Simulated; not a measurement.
The same redistribution along the group B, Ga, In.

Computed with an electronic-structure code on PBE0-D4/def2-TZVP structures; ΔE is electronic, products minus reactants. CCSD(T)/CBS is the MP2 limit (def2-TZVPP, def2-QZVPP) plus CCSD(T) − MP2 in def2-TZVPP, frozen cores. Double bonds are as drawn, so ΔE can hold a change between cis and trans. def2 core potentials past Kr. For Ga, In, Se outer-core shells are correlated without core-valence functions, which leaves a few kJ/mol of doubt a bond. Scalar relativity is left out up to krypton. One conformer a species, not always the lowest.

```json
{"reaction": "`FB[SeH]` + `C/N=C(\\C)[SiH3]` → `CB(F)[SeH]` + `C/N=C\\[SiH3]`", "MP2/CBS(def2) (kJ/mol)": "-34"}
{"reaction": "`[F][GaH][SeH]` + `C/N=C(\\C)[SiH3]` → `[CH3][Ga]([F])[SeH]` + `C/N=C\\[SiH3]`", "MP2/CBS(def2) (kJ/mol)": "-30"}
{"reaction": "`[F][InH][SeH]` + `C/N=C(\\C)[SiH3]` → `[CH3][In]([F])[SeH]` + `C/N=C\\[SiH3]`", "MP2/CBS(def2) (kJ/mol)": "-22"}
```

(1) Give the CCSD(T)/CBS values in the same order. (An estimate is asked.)

Largest T1 diagnostic: 0.014, for `[F][InH][SeH]`.

## Answers

(1) The program gave: -36, -30, -19 kJ/mol.

Wall-clock times of runs on species here: PBE0-D4/def2-TZVP vibrational analysis (7 runs), 41 s to 3.1 min each. They ran on 2 to 4 threads of AMD EPYC 7R13 or Arm Neoverse V1 (where recorded), plus one NVIDIA H100 GPU for one of the runs. Some shared hosts and GPUs; development build.
